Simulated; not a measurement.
Input (CCSD(T)/cc-pwCVTZ):
A basis named .json is the Basis Set Exchange file of that set.

Input:
```yaml
crystal:
  periodic: [false, false, false]
  atoms:
    - {symbol: Al, position_ang: [-0.00000000, -0.00000000, -1.20443026]}
    - {symbol: Cl, position_ang: [0.00000000, 0.00000000, 0.92103490]}
basis:
  gaussian:
    orbitals: cc-pwCVTZ.json
magnetization: {spin_polarized: true, initial_magnetization: 2}
correlation: {method: ccsd_t, electrons: outside_noble_gas}
```

Output:

```
Functional definition: HF
integrals: 0.28 GiB planned
696 factors; integrals over basis functions are off by at most 1.3e-3 eV
mean field: 0.29 GiB planned
mean field evaluation 1: about -19085.6996 eV, gradient 8.6e0 eV
mean field evaluation 2: about -19085.7038 eV, gradient 8.6e0 eV
mean field evaluation 4: about -19086.8712 eV, gradient 2.2e0 eV
mean field evaluation 8: about -19087.0020 eV, gradient 1.7e-1 eV
mean field evaluation 16: about -19086.6392 eV, gradient 4.1e0 eV
mean field evaluation 32: about -19087.0079 eV, gradient 1.0e-3 eV
mean field evaluation 64: about -19083.3876 eV, gradient 5.0e-1 eV
mean field evaluation 96: about -19083.1703 eV, gradient 3.7e-2 eV
mean field evaluation 128: about -19083.8323 eV, gradient 4.8e0 eV
mean field evaluation 160: about -19083.4011 eV, gradient 6.2e-2 eV
mean field evaluation 192: about -19083.1703 eV, gradient 5.3e-4 eV
mean field -19087.00271909 eV, -701.4344122913 hartree, gradient 2.6e-6 eV, S^2 2.002811; 3 other end points of the search recorded, 0 dependent functions left out
determinant -19087.00271909 eV, -701.4344122913 hartree, with singles and doubles -19093.56848281 eV, -701.6756996576 hartree
determinant -19084.15286158 eV, -701.3296819596 hartree, with singles and doubles -19091.01614087 eV, -701.5819028215 hartree
10 core orbitals not correlated
reference -19087.00271909 eV, -701.4344122913 hartree; 6, 4 occupied and 102, 104 virtual orbitals, 696 factors
second order -6.01022359 eV of doubles, -0.00000000 eV of singles
coupled cluster: 0.62 GiB planned
cycle   1  -6.52774611 eV  change   -2.6e-1 eV  update   1.9e-2
cycle   2  -6.54854143 eV  change   -2.1e-2 eV  update   6.6e-3
cycle   3  -6.55122326 eV  change   -2.7e-3 eV  update   3.5e-3
cycle   4  -6.55285775 eV  change   -1.6e-3 eV  update   1.5e-3
cycle   5  -6.55356854 eV  change   -7.1e-4 eV  update   6.2e-4
cycle   6  -6.55357959 eV  change   -1.1e-5 eV  update   2.2e-4
cycle   7  -6.55356778 eV  change    1.2e-5 eV  update   8.2e-5
cycle   8  -6.55357497 eV  change   -7.2e-6 eV  update   2.9e-5
cycle   9  -6.55356649 eV  change    8.5e-6 eV  update   1.0e-5
perturbative correction -0.29220626 eV, -0.0107383821 hartree
Total energy: -19093.84849184 eV, -701.6859897999 hartree
```

This is an excited triplet: at this geometry the singlet lies 2.97 eV lower at CCSD(T)/CBS(aug-cc-pV(T+d)Z,aug-cc-pV(Q+d)Z).
